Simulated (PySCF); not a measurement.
# How methods differ on the ionisation energy of Fr⁷³⁺

Fr⁷³⁺ [Ne] 3s2 3p2 (3P) → Fr⁷⁴⁺ [Ne] 3s2 3p1 (2P), as a difference of total energies. Calculation: PySCF 2.14, in an even-tempered Gaussian basis (17 s from 24 bohr⁻², ratio 2.5; 12 p from 31 bohr⁻², ratio 2.5; 4 d from 120 bohr⁻², ratio 2.7; 4 f from 180 bohr⁻², ratio 2.7); scalar relativity by spin-free X2C-1e. Correlated levels: outer shells: 1s2 frozen; virtual orbitals above 40 to 60 times the deepest correlated orbital energy dropped. The calculations carry no spin-orbit coupling.

```csv
method,ionisation energy (eV)
UHF,9364.5
MP2 (outer shells),9365.2
SCS-MP2 (outer shells),9365.0
CCSD (outer shells),9365.2
CCSD(T) (outer shells),9365.2
```

Spin-orbit coupling is strong in these open shells (close to jj coupling). The scalar numbers leave it out and a first-order estimate fails, so it can dominate the gap to the real levels.

Breit and QED terms and the two-electron picture change are absent.

For comparison: 9890 ± 90 eV (theoretical estimate listed by NIST; NIST Atomic Spectra Database, ionization energies).
